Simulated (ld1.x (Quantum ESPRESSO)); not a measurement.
## Building the TM potential for uranium (PBE, fully relativistic).

```json
{
 "Element": "uranium (U)",
 "Generator": "ld1.x (Quantum ESPRESSO) 7.5",
 "Type": "norm-conserving Troullier–Martins (Kleinman–Bylander form)",
 "Functional": "PBE",
 "Relativity": "fully relativistic",
 "Frozen core": "[Rn]",
 "Valence charge": "6",
 "Reference configuration": "5f3 6d1 7s1 7p1",
 "Partial waves": "7s (bound): rc 3.75 bohr; 7p (bound): rc 3.40 bohr; 5f (bound): rc 1.70 bohr; 6d (bound): rc 3.30 bohr",
 "Local potential": "the d channel",
 "Core correction": "Bessel-smoothed model core, default radius (core density twice the valence density)"
}
```

Open shells are filled in proportion to 2j + 1 (rel_dist='average').

All-electron outer shells of the reference configuration (PBE, scalar-relativistic, ld1.x):

| shell | level (eV) | outermost node (bohr) | outermost maximum (bohr) |
| --- | --- | --- | --- |
| 6s | -49.27 | 0.78 | 1.35 |
| 6p | -24.63 | 0.89 | 1.61 |
| 7s | -5.08 | 1.75 | 3.42 |
| 5f | -4.71 | 0.44 | 1.05 |
| 6d | -3.39 | 1.07 | 2.38 |
| 7p | -1.79 | 2.20 | 4.85 |

**Question.** Does the generator finish with these settings?

**Answer.** Yes, a potential is produced.

**Question.** Estimate the cutoffs (Ry, on a coarse ladder) from which the occupation-weighted sum of valence levels, in a spherical-Bessel basis at the reference potential, stays within 10 and 1 mRy of its value at 400 Ry.

**Answer.** 90 Ry and 100 Ry.

**Question.** Does the potential have ghost states?

**Answer.** Ghost states, extra bound levels that the all-electron valence spectrum of the same l lacks: s at -11.5 eV, p3/2 at -1.07 eV. A true bound ghost makes a file unfit for plane-wave use. The logarithmic derivative shows an extra or strongly shifted pseudo pole above the reference energy (p1/2 near 0.28 Ry).

**Question.** Which valence shell sets the plane-wave cutoff?

**Answer.** 5f: its level needs 100 Ry to come within 1 mRy, against 10 Ry for 6d.

Its largest configuration-test error is -30 meV (5f3 6d1 7s0 7p0). 1 of 7 tests not solved or not reliable. Not counted: 5f2 6d1 7s2 7p0 (solver errors, printed error -105 eV).

Run time: the calculation behind this took 5.8 s of wall time on one thread (processor not recorded).
